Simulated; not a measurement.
Geometry optimisation, DFT PBE-D3(BJ), scalar-relativistic, plane waves, PAW.

Input file:

```yaml
crystal:
  lattice:
    - [7.573114, 0.0, 0.0]
    - [2.524371, 4.372339, 0.0]
    - [0.0, 0.0, 16.676426]
  atoms:
    - { symbol: H, position: [0.1111111, 0.1666667, 0.0599649] }
    - { symbol: H, position: [0.4444444, 0.1666667, 0.0599649] }
    - { symbol: H, position: [0.7777778, 0.1666667, 0.0599649] }
    - { symbol: H, position: [0.1111111, 0.6666667, 0.0599649] }
    - { symbol: H, position: [0.4444444, 0.6666667, 0.0599649] }
    - { symbol: H, position: [0.7777778, 0.6666667, 0.0599649] }
    - { symbol: C, position: [0.1111111, 0.1666667, 0.1259263] }
    - { symbol: C, position: [0.4444444, 0.1666667, 0.1259263] }
    - { symbol: C, position: [0.7777778, 0.1666667, 0.1259263] }
    - { symbol: C, position: [0.1111111, 0.6666667, 0.1259263] }
    - { symbol: C, position: [0.4444444, 0.6666667, 0.1259263] }
    - { symbol: C, position: [0.7777778, 0.6666667, 0.1259263] }
    - { symbol: C, position: [-0.1111111, 0.3333333, 0.1568253] }
    - { symbol: C, position: [0.2222222, 0.3333333, 0.1568253] }
    - { symbol: C, position: [0.5555556, 0.3333333, 0.1568253] }
    - { symbol: C, position: [-0.1111111, 0.8333333, 0.1568253] }
    - { symbol: C, position: [0.2222222, 0.8333333, 0.1568253] }
    - { symbol: C, position: [0.5555556, 0.8333333, 0.1568253] }
    - { symbol: C, position: [-0.1111111, 0.3333333, 0.2495223] }
    - { symbol: C, position: [0.2222222, 0.3333333, 0.2495223] }
    - { symbol: C, position: [0.5555556, 0.3333333, 0.2495223] }
    - { symbol: C, position: [-0.1111111, 0.8333333, 0.2495223] }
    - { symbol: C, position: [0.2222222, 0.8333333, 0.2495223] }
    - { symbol: C, position: [0.5555556, 0.8333333, 0.2495223] }
    - { symbol: C, position: [0.0, 0.0, 0.2804213] }
    - { symbol: C, position: [0.3333333, 0.0, 0.2804213] }
    - { symbol: C, position: [0.6666667, 0.0, 0.2804213] }
    - { symbol: C, position: [0.0, 0.5, 0.2804213] }
    - { symbol: C, position: [0.3333333, 0.5, 0.2804213] }
    - { symbol: C, position: [0.6666667, 0.5, 0.2804213] }
    - { symbol: Cl, position: [0.7844181, 0.1729105, 0.4093458] }
    - { symbol: H, position: [0.9664873, 0.0598941, 0.43633] }
basis:
  ecutwfc: 420.0
kpoints:
  mp_grid: { grid: [2, 3, 1] }
hamiltonian:
  xc: pbe
  dispersion: d3bj
  pseudopotentials: { kind: paw, paw: { folder: soft_1 } }
scf:
  occupations: { method: fermi_dirac, width: 0.05 }
  lower_state_search: "off"
relax:
  f_tol: 0.08
  max_steps: 25
  adjacent_minimum: "off"
  constraints:
    - { sites: [0, 1, 2, 3, 4, 5, 6, 7, 8, 9, 10, 11, 12, 13, 14, 15, 16, 17] }
output:
  write_density: true
  write_potential: true
  elf: true
  volumetric_format: npy
```

Launched with:

```bash
$ dft run input.yaml --threads 2 --pin off --max-ram 5120MiB --backend cpu --events-out ev --progress --plain --runs-dir out
```

Where does it end, and by what steps?

It converged. The threshold is loose, so the end isn't yet a minimum. Limits of this set-up: coarse k mesh, thin slab, slab without dipole correction. After 24 steps the energy has fallen by 6.520 eV; H32 moved furthest, 2.80 Å. Parted: Cl31–H32. Joined: C25–Cl31, C28–H32.

```tsv
step	energy less start (eV)	largest force component (eV/Å)	accepted
0	0.0000	4.405	yes
1	-1.9985	2.356	yes
2	-2.6075	0.930	yes
3	-2.6762	1.203	yes
4	-2.7235	0.212	yes
5	-2.7367	0.138	yes
6	-2.7504	0.262	yes
7	-2.7684	0.336	yes
8	-2.7969	0.280	yes
9	-2.8352	0.307	yes
10	-2.8902	0.379	yes
11	-2.9712	0.452	yes
12	-3.0875	0.588	yes
13	-3.2477	1.040	yes
14	-3.4686	1.506	yes
15	-3.7616	1.873	yes
16	-4.2404	2.325	yes
17	-5.1532	1.439	yes
18	-5.7723	2.528	yes
19	-6.2662	0.937	yes
20	-6.4423	1.204	yes
21	-6.2949	1.687	no
22	-6.5088	0.282	yes
23	-6.5192	0.093	yes
24	-6.5201	0.065	yes
```

```xyz
32
Lattice="7.5731 0.0000 0.0000 2.5244 4.3723 0.0000 0.0000 0.0000 16.6764" Properties=species:S:1:pos:R:3
H 1.262 0.729 1.000
H 3.787 0.729 1.000
H 6.311 0.729 1.000
H 2.524 2.915 1.000
H 5.049 2.915 1.000
H 7.573 2.915 1.000
C 1.262 0.729 2.100
C 3.787 0.729 2.100
C 6.311 0.729 2.100
C 2.524 2.915 2.100
C 5.049 2.915 2.100
C 7.573 2.915 2.100
C 0.000 1.457 2.615
C 2.524 1.457 2.615
C 5.049 1.457 2.615
C 1.262 3.644 2.615
C 3.787 3.644 2.615
C 6.311 3.644 2.615
C -0.019 1.477 4.173
C 2.525 1.461 4.227
C 5.035 1.469 4.338
C 1.237 3.655 4.173
C 3.785 3.646 4.206
C 6.296 3.653 4.325
C -0.022 0.015 4.666
C 2.506 0.011 4.566
C 5.038 0.010 4.554
C 1.240 2.202 4.674
C 3.770 2.201 4.584
C 6.301 2.194 4.547
Cl 7.512 0.041 6.484
H 8.792 2.212 5.768
```

Run time: 65 s on 2 threads of AMD EPYC 9R45 96-Core Processor (Zen 5), with other jobs on the host, peak memory 0.98 GiB.
